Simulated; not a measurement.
Reactions of ClF$_{2}$H$_{3}$Si$_{2}$ (`F[Si](F)([SiH3])Cl`).

Gas-phase electronic energies from the program, PBE0-D4/def2-TZVP geometries. CCSD(T)/CBS is the MP2 limit (def2-TZVPP, def2-QZVPP) plus CCSD(T) − MP2 in def2-TZVPP, frozen cores. This one scheme is used for every species, atoms too. No spin–orbit coupling; open shells (•) take unrestricted orbitals. Spin–orbit coupling would lower the free atoms: a little for F. For Ge outer-core shells are correlated without core-valence functions, so the limit isn't a true one: a few kJ/mol of doubt a bond, and 10 to 20 or more in all where bonds break to atoms. Scalar relativity is left out up to krypton. One conformer a species, not always the lowest.

Order these by ΔE at CCSD(T)/CBS, lowest first. (Best estimate.)
A. `F[Si](F)([SiH3])Cl` → F• + `F[Si]([SiH3])Cl`•
B. `F[Si](F)([SiH3])Cl` → `F[Si]Cl` + `F[SiH3]`
C. `F[Si](F)([SiH3])Cl` + H₂S → `F[Si](F)(S)Cl` + SiH₄
D. `F[Si](F)([SiH3])Cl` + `CC(C)=CCl` → `F[Si](F)(Cl)[SiH2]Cl` + `C=C(C)C`
E. `F[Si](F)([SiH3])Cl` + `C=O` → `O=C[Si](F)(F)[SiH3]` + HCl
F. `F[Si](F)([SiH3])Cl` + `C[SiH](N)S` → `N[Si](F)(F)[SiH3]` + `C[SiH](S)Cl`
G. `F[Si](F)([SiH3])Cl` + `[NH2][GeH2][Cl]` → `F[Si](F)(Cl)[NH][GeH2][Cl]` + SiH₄

D (-139.3 kJ/mol), G (-86.5 kJ/mol), C (-61.8 kJ/mol), F (-15.2 kJ/mol), E (+127.1 kJ/mol), B (+164.4 kJ/mol), A (+667.5 kJ/mol).

Largest T1 diagnostic: 0.015, for `C=O`.

Wall times of runs on species here (2 to 12 atoms): PBE0-D4/def2-TZVPP single point (18 runs), 0.2 to 4.5 s each on 2 to 4 threads, plus one NVIDIA H100 GPU for one of the runs; PBE0-D4/def2-TZVP vibrational analysis (14 runs), 1.5 s to 2.3 min each on 2 to 4 threads. They ran on various AMD EPYC and Arm Neoverse processors (where recorded). Some hosts and some GPUs were shared with other jobs. The program was a development build.
